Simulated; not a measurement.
CH9BSi3 can be A, `[SiH3]B1C[SiH]1[SiH3]`, or B, `C[SiH]1[SiH2]B1[SiH3]`.

Computed with an electronic-structure code on PBE0-D4/def2-TZVP structures; ΔE is electronic, products minus reactants. CCSD(T)/CBS is the MP2 limit (def2-TZVPP, def2-QZVPP) plus CCSD(T) − MP2 in def2-TZVPP, frozen cores. DFT in def2-TZVPP. B3LYP here is the variant with VWN-RPA as its local correlation; programs differ in this.

A:

Z-matrix (Å, degrees):
```
Si
B 1 1.987
H 1 1.490 2 110.7
H 1 1.491 2 114.0 3 122.4
H 1 1.491 2 108.1 3 -117.6
C 2 1.489 1 136.9 3 -108.1
Si 2 1.919 1 136.2 3 9.7
H 6 1.093 2 123.6 1 -149.5
H 6 1.089 2 122.8 1 9.7
Si 7 2.322 2 129.2 1 152.5
H 7 1.491 2 117.0 1 -30.9
H 10 1.488 7 107.8 2 6.1
H 10 1.487 7 110.2 2 -113.2
H 10 1.488 7 111.8 2 126.0
```

B:

```xyz
14

C    -0.135   -2.350   -1.103
Si   -0.704   -0.786   -0.257
Si    1.593    0.650   -0.483
B     0.253    0.433    0.791
Si   -0.596    1.978    1.697
H    -0.676   -3.193   -0.662
H     0.934   -2.521   -0.973
H    -0.371   -2.334   -2.170
H    -2.161   -0.602   -0.522
H     2.179   -0.428   -1.325
H     2.176    1.954   -0.900
H     0.014    3.286    1.318
H    -0.448    1.845    3.176
H    -2.059    2.069    1.415
```

(1) Which isomer does CCSD(T)/CBS put lower? Give the gap. (Estimate.)

(2) Give E(B) − E(A) in kcal/mol with PBE-D4, CCSD(T)/def2-TZVPP, ωB97M-V, HF/def2-TZVPP, B3LYP-D4, B2PLYP, MP2/def2-TZVPP. (An estimate is asked.)

Largest T1 diagnostic: 0.015.

## Answers

(1) Computed: B, by 8.5 kcal/mol.

(2) The program gave: PBE-D4 -9.3, CCSD(T)/def2-TZVPP -8.7, ωB97M-V -8.0, HF/def2-TZVPP -2.4, B3LYP-D4 -7.8, B2PLYP -8.0, MP2/def2-TZVPP -11.0. None reverses the order clearly.

The D4 term adds −1.2 kcal/mol with B3LYP and −0.6 kcal/mol with PBE0; it sums over pairs of atoms, weighted by their polarisabilities, and B3LYP, whose exchange is more repulsive, gets the larger term. In def2-TZVPP, CCSD(T) changes the Hartree–Fock value by −6.3 kcal/mol (the triples alone add −1.2 kcal/mol) and MP2 changes it by −8.6 kcal/mol.

Wall-clock times of runs on species here (14 atoms): PBE-D4/def2-TZVPP single point (2 runs), 3.2 to 3.4 s each; PBE0-D4/def2-TZVPP single point (2 runs), 4.1 to 4.4 s each; B3LYP-D4/def2-TZVPP single point (2 runs), 6.5 to 7 s each; MP2/def2-QZVPP single point (2 runs), 30 to 32 s each; PBE0-D4/def2-TZVP relaxation (2 runs), 43 to 47 s each; CCSD(T)/def2-TZVPP single point (2 runs), 12 to 13 min each. They ran on 4 threads of Arm Neoverse V2. The hosts were shared with other jobs. The program was a development build.
